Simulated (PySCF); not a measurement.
H3NSZn (SMILES [NH2][Zn][SH]), singlet, geometry from GFN2-xTB (such geometries of metal compounds can be far from the true shape).

PySCF was given this input:
```python
from pyscf import gto, scf, dft, solvent

mol = gto.M(
    atom='''
Zn   -0.143421    0.087045   -0.395407
N    -0.175423    1.671946   -1.341827
H    -1.085551    2.053410   -1.564527
H     0.355430    1.705488   -2.202255
S     0.392425   -0.992103    1.492027
H    -0.018098   -2.200234    1.149356
''',
    basis='6-31g',
    charge=0,
    spin=0,
    verbose=4,
)

mf = dft.RKS(mol)
mf.xc = 'pbe'
mf = mf.PCM()
mf.with_solvent.method = 'IEF-PCM'
mf.with_solvent.eps = 19.264
mf.kernel()
```

### Question
What HOMO energy does PBE/6-31G, IEF-PCM(2-propanol) (PySCF) give?

### Answer
-4.98 eV

### Question
What Mulliken (on the basis functions themselves) charges in atom order does PBE/6-31G, IEF-PCM(2-propanol) give?

### Answer
Zn1 0.70, N2 -0.94, H3 0.31, H4 0.31, S5 -0.49, H6 0.10

### Question
Give the HOMO-LUMO gap at the level PBE/6-31G, IEF-PCM(2-propanol).

### Answer
3.87 eV

### Question
Predict the nuclear repulsion energy from PBE/6-31G, IEF-PCM(2-propanol).

### Answer
226.0530 Eh

### Question
Estimate the dipole moment that PBE/6-31G, IEF-PCM(2-propanol) returns for this input.

### Answer
5.58 D

### Question
What number of basis functions does PBE/6-31G, IEF-PCM(2-propanol) give?

### Answer
55

### Question
Roughly what does it cost on one core?

### Answer
roughly 24 core-seconds.
